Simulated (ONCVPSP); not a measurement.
Transferability test, ONCV potential for astatine

* Element: astatine (At)
* Generator: ONCVPSP 4.0.1
* Type: optimised norm-conserving Vanderbilt (ONCV)
* Functional: PBE
* Relativity: scalar-relativistic
* Frozen core: [Kr] 4d10 4f14
* Valence charge: 25
* Reference configuration: 5s2 5p6 5d10 6s2 6p2 (charge +3)
* Partial waves: 5s+6s: rc 1.30 bohr, ncon 4, nbas 7, qcut 8 1/bohr, 2 projectors; 5p+6p: rc 1.35 bohr, ncon 5, nbas 9, qcut 10.4 1/bohr, 2 projectors; 5d: rc 1.15 bohr, ncon 5, nbas 10, qcut 7.5 1/bohr, 2 projectors, debl 0.4 Ha
* Local potential: polynomial inside 0.80 bohr (lpopt 3, dvloc0 0 Ha)
* Core correction: Teter function, fcfact 5.5, rcfact 1.15

In the d channel the program set the typed energies aside and used -2.558, 0.250 Ha.

Energies are relative to the spin-unpolarised reference configuration 5s2 5p6 5d10 6s2 6p2; without spin polarisation the order of configurations can differ from experiment.

```
valence configuration  charge  ΔE all-electron (eV)  error AE − PS (meV)
 5s2 5p6 5d10 6s2 6p5       0               -56.815                  +27
 5s2 5p6 5d10 6s2 6p4      +1               -46.330                  +22
```

Question: What are ΔE and the potential's error for 5s1 5p6 5d10 6s2 6p5?

Answer: ΔE = 138.332 eV all-electron; the error (AE − PS) is -561 meV.

Question: What are ΔE and the potential's error for 5s2 5p6 5d10 6s2 6p3?

Answer: ΔE = -27.627 eV all-electron; the error (AE − PS) is +13 meV.

Note: no bound ghost flagged; GHOST(+) flagged for s at 52.1 eV.

Timing: the ONCVPSP run behind this took 5 s (wall time) on one thread (processor not recorded).
